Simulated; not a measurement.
Question: Coulomb parameter of the 4f shell of the promethium ion Pm3+ in the model configuration [Xe] 4f2.5 5d1.5, as a second difference U = [E(n + 0.25) + E(n - 0.25) - 2 E(n)] / (0.25)^2 with all orbitals relaxed. "Bare": the charge of the atom changes with n. "Screened": the 5d shell takes up the change at fixed total charge, which measures U(4f,4f) + U(5d,5d) - 2 U(4f,5d). All-electron calculation, scalar-relativistic Kohn-Sham, PBE, spin-unpolarised, spherical densities, finite nucleus; Fermi nuclear charge, rms radius 4.962 fm. Program: a radial shooting solver on a logarithmic mesh with Libxc functionals. Estimate both.

Answer: U(bare) = 19.505 eV, U(screened by 5d) = 5.776 eV, against the Slater integral F0(4f,4f) = 29.219 eV with frozen orbitals.

Run times: 5 timed runs behind this took 0.1 to 0.12 s of wall time each (median 0.11 s), on one thread (processor not recorded).
